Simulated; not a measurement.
Saddle point of C₃H₆OSi, singlet (C₃H₆OSi (C=CC(=O)[SiH3]) → C₃H₆OSi (C=CC(O)=[SiH2]); bonds formed: H1–O6; bonds broken: H1–Si2), PBE0-D4/def2-TZVP structure:

```json
{"atom": "H1", "x (Å)": "0.9188", "y (Å)": "-0.6131", "z (Å)": "2.1630"}
{"atom": "Si2", "x (Å)": "1.7032", "y (Å)": "0.4409", "z (Å)": "0.8227"}
{"atom": "C3", "x (Å)": "-0.0703", "y (Å)": "-0.3684", "z (Å)": "0.6738"}
{"atom": "C4", "x (Å)": "-1.1616", "y (Å)": "-0.4461", "z (Å)": "-0.2668"}
{"atom": "C5", "x (Å)": "-1.0635", "y (Å)": "0.1838", "z (Å)": "-1.4383"}
{"atom": "O6", "x (Å)": "-0.1833", "y (Å)": "-0.9732", "z (Å)": "1.7805"}
{"atom": "H7", "x (Å)": "1.4896", "y (Å)": "1.9032", "z (Å)": "0.5269"}
{"atom": "H8", "x (Å)": "2.4381", "y (Å)": "-0.0079", "z (Å)": "-0.4144"}
{"atom": "H9", "x (Å)": "-2.0423", "y (Å)": "-1.0210", "z (Å)": "0.0077"}
{"atom": "H10", "x (Å)": "-1.8590", "y (Å)": "0.1525", "z (Å)": "-2.1741"}
{"atom": "H11", "x (Å)": "-0.1696", "y (Å)": "0.7494", "z (Å)": "-1.6809"}
```

Energies are electronic, without zero-point energy. Barriers and step energies count from the start structure reached by relaxing down the imaginary mode; all methods use the PBE0-D4 structures, on which another method's saddle can fall below an end. Basis: def2-TZVPP, with def2-QZVPP for the basis limit; cores frozen in the correlated methods. B3LYP uses VWN-RPA correlation. Extrapolation: Hartree–Fock as exp(−7.88 √X), correlation as X^−2.97.

```json
{"method": "SPW92", "barrier (eV)": "1.815", "step energy (eV)": "0.770"}
{"method": "PBE-D4", "barrier (eV)": "?", "step energy (eV)": "0.984"}
{"method": "BLYP-D4", "barrier (eV)": "2.195", "step energy (eV)": "1.094"}
{"method": "r2SCAN-D4", "barrier (eV)": "2.244", "step energy (eV)": "1.072"}
{"method": "B97M-V", "barrier (eV)": "2.281", "step energy (eV)": "1.095"}
{"method": "PBE0-D4", "barrier (eV)": "2.239", "step energy (eV)": "1.095"}
{"method": "B3LYP-D4", "barrier (eV)": "2.345", "step energy (eV)": "1.175"}
{"method": "r2SCAN0-D4", "barrier (eV)": "2.367", "step energy (eV)": "1.145"}
{"method": "BHLYP-D4", "barrier (eV)": "2.579", "step energy (eV)": "1.336"}
{"method": "CAM-B3LYP-D4", "barrier (eV)": "2.418", "step energy (eV)": "1.289"}
{"method": "wB97X-V", "barrier (eV)": "2.457", "step energy (eV)": "1.390"}
{"method": "wB97M-V", "barrier (eV)": "2.361", "step energy (eV)": "1.263"}
{"method": "B2PLYP", "barrier (eV)": "?", "step energy (eV)": "1.221"}
{"method": "PBE-QIDH", "barrier (eV)": "?", "step energy (eV)": "1.198"}
{"method": "RPA on PBE", "barrier (eV)": "2.361", "step energy (eV)": "1.224"}
{"method": "HF", "barrier (eV)": "2.987", "step energy (eV)": "1.751"}
{"method": "MP2", "barrier (eV)": "2.455", "step energy (eV)": "1.184"}
{"method": "CCSD", "barrier (eV)": "2.540", "step energy (eV)": "1.288"}
{"method": "CCSD(T)", "barrier (eV)": "2.421", "step energy (eV)": "1.184"}
```

Question: Fill in the withheld barriers. (Judge from chemistry; the value comes from the calculation.)

Answer: Computed: B2PLYP 2.407; PBE-D4 2.039; PBE-QIDH 2.404 eV. Each is the energy of the saddle less that of the start structure, by the same method.

For comparison, the barrier by CCSD(T) at an estimated basis limit (MP2 extrapolated from triple and quadruple zeta, plus CCSD(T) − MP2 in triple zeta) is 2.425 eV.

No T1 diagnostic of these runs exceeds 0.020. The restricted Hartree–Fock reference is unstable towards an unrestricted one at one or more of these structures. A large double-excitation amplitude points to some diradical character; no triplet was computed.

For scale, one of the runs: CCSD(T)/def2-TZVPP, 250 basis functions, launched by `dft run in.yaml --threads 4 --pin off --events-out ev --progress --plain --max-ram 9574MiB`. The run took 110 s on 4 CPU threads of an Intel Xeon Platinum 8488C (shared host), with 5.4 GiB of host memory at its peak.
